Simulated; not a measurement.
Isolated molecules relaxed with PBE0-D4/def2-TZVP; ΔE leaves out vibrations. CCSD(T)/CBS adds triple-zeta CCSD(T) − MP2 to the extrapolated MP2 energy (def2 sets, frozen cores). DFT in def2-TZVPP. B3LYP here is the variant with VWN-RPA as its local correlation; programs differ in this. One conformer a species, not always the lowest.

Consider the redistribution: `[SiH3]CC[SiH3]` + `B[SiH2]O[SiH2]F` → `F[SiH2]O[SiH2][SiH3]` + `BCC[SiH3]`.

`[SiH3]CC[SiH3]`:

Cartesian coordinates in Å:
```
Si 1.467 -1.471 0.957
C 0.296 -0.025 0.707
C -0.302 0.020 -0.705
Si -1.464 1.474 -0.958
H 2.593 -1.384 -0.013
H 2.026 -1.487 2.336
H 0.748 -2.753 0.719
H 0.840 0.902 0.925
H -0.499 -0.088 1.460
H -0.851 -0.904 -0.919
H 0.492 0.077 -1.457
H -0.734 2.751 -0.726
H -2.590 1.399 0.013
H -2.023 1.489 -2.337
```

`B[SiH2]O[SiH2]F`:

Z-matrix (Å, degrees):
```
Si
O 1 1.651
B 1 2.004 2 114.9
H 1 1.491 2 107.4 3 121.5
H 1 1.490 2 108.1 3 -122.4
Si 2 1.615 1 144.6 3 11.0
H 3 1.196 1 123.9 2 1.0
H 3 1.197 1 118.6 2 -179.3
F 6 1.596 2 109.6 1 53.8
H 6 1.480 2 110.9 1 -63.8
H 6 1.476 2 108.8 1 171.4
```

`F[SiH2]O[SiH2][SiH3]`:

Z-matrix (Å, degrees):
```
Si
O 1 1.617
F 1 1.594 2 109.7
H 1 1.481 2 110.3 3 -117.5
H 1 1.476 2 108.8 3 117.6
Si 2 1.648 1 146.3 3 74.5
Si 6 2.346 2 111.3 1 26.3
H 6 1.487 2 108.9 1 -95.3
H 6 1.486 2 107.6 1 147.3
H 7 1.488 6 109.0 2 -179.2
H 7 1.488 6 110.5 2 -59.5
H 7 1.488 6 110.8 2 61.0
```

`BCC[SiH3]`:

```xyz
13

B     0.905    0.313   -1.891
C     0.899    0.472   -0.355
C    -0.454   -0.269   -0.125
Si   -0.886   -0.323    1.702
H     0.339    1.110   -2.584
H     1.351   -0.680   -2.394
H     0.822    1.495    0.018
H     1.695   -0.048    0.182
H    -1.275    0.227   -0.657
H    -0.413   -1.299   -0.498
H    -0.997    1.064    2.227
H     0.190   -1.031    2.445
H    -2.176   -1.031    1.930
```

```json
{"level": "PBE-D4", "ΔE (kJ/mol)": "-35.3", "difference from CCSD(T)/CBS": "-8.8"}
{"level": "r2SCAN-D4", "ΔE (kJ/mol)": "-32.1", "difference from CCSD(T)/CBS": "-5.6"}
{"level": "PBE0-D4", "ΔE (kJ/mol)": "-32.5", "difference from CCSD(T)/CBS": "-6.0"}
{"level": "B3LYP-D4", "ΔE (kJ/mol)": "-27.4", "difference from CCSD(T)/CBS": "-0.9"}
{"level": "ωB97X-V", "ΔE (kJ/mol)": "-25.6", "difference from CCSD(T)/CBS": "0.9"}
{"level": "ωB97M-V", "ΔE (kJ/mol)": "-25.4", "difference from CCSD(T)/CBS": "1.1"}
{"level": "B2PLYP", "ΔE (kJ/mol)": "-26.8", "difference from CCSD(T)/CBS": "-0.3"}
{"level": "PBE", "ΔE (kJ/mol)": "-35.0", "difference from CCSD(T)/CBS": "-8.5"}
{"level": "r2SCAN", "ΔE (kJ/mol)": "-32.1", "difference from CCSD(T)/CBS": "-5.6"}
{"level": "PBE0", "ΔE (kJ/mol)": "-32.2", "difference from CCSD(T)/CBS": "-5.7"}
{"level": "B3LYP", "ΔE (kJ/mol)": "-26.9", "difference from CCSD(T)/CBS": "-0.4"}
{"level": "HF/def2-TZVPP", "ΔE (kJ/mol)": "-16.0", "difference from CCSD(T)/CBS": "10.5"}
{"level": "MP2/def2-TZVPP", "ΔE (kJ/mol)": "-27.5", "difference from CCSD(T)/CBS": "-1.0"}
{"level": "SCS-MP2/def2-TZVPP", "ΔE (kJ/mol)": "-23.7", "difference from CCSD(T)/CBS": "2.8"}
{"level": "CCSD/def2-TZVPP", "ΔE (kJ/mol)": "-23.9", "difference from CCSD(T)/CBS": "2.6"}
{"level": "CCSD(T)/def2-TZVPP", "ΔE (kJ/mol)": "-26.2", "difference from CCSD(T)/CBS": "0.3"}
{"level": "HF/def2-QZVPP", "ΔE (kJ/mol)": "-16.1", "difference from CCSD(T)/CBS": "10.4"}
{"level": "MP2/def2-QZVPP", "ΔE (kJ/mol)": "-27.7", "difference from CCSD(T)/CBS": "-1.2"}
{"level": "SCS-MP2/def2-QZVPP", "ΔE (kJ/mol)": "-23.9", "difference from CCSD(T)/CBS": "2.6"}
{"level": "HF/CBS(def2)", "ΔE (kJ/mol)": "-16.1", "difference from CCSD(T)/CBS": "10.4"}
{"level": "MP2/CBS(def2)", "ΔE (kJ/mol)": "-27.8", "difference from CCSD(T)/CBS": "-1.3"}
{"level": "CCSD/CBS(def2)", "ΔE (kJ/mol)": "-24.2", "difference from CCSD(T)/CBS": "2.3"}
{"level": "CCSD(T)/CBS", "ΔE (kJ/mol)": "-26.5", "difference from CCSD(T)/CBS": "0"}
```

Largest T1 diagnostic among the species: 0.012.

In def2-TZVPP, CCSD(T) changes the Hartree–Fock value by −10.1 kJ/mol (the triples alone add −2.3 kJ/mol) and MP2 changes it by −11.4 kJ/mol.

CCSD(T)/CBS has its own doubt, a few kJ/mol and more with outer-core shells, so smaller differences from it don't rank the levels.

Wall-clock times of runs on species here (11 to 14 atoms): PBE-D4/def2-TZVPP single point (4 runs), 1.7 to 2.8 s each; r2SCAN-D4/def2-TZVPP single point (4 runs), 2.5 to 4.6 s each; B3LYP-D4/def2-TZVPP single point (4 runs), 3.6 to 4.6 s each; wB97M-V/def2-TZVPP single point (4 runs), 7.5 to 17 s each; MP2/def2-QZVPP single point (4 runs), 17 to 23 s each; CCSD(T)/def2-TZVPP single point (4 runs), 96 s to 2.5 min each. They ran on 4 threads of various AMD EPYC, Arm Neoverse and Intel Xeon processors. The hosts were shared, so the times are rough. The program was a development build.
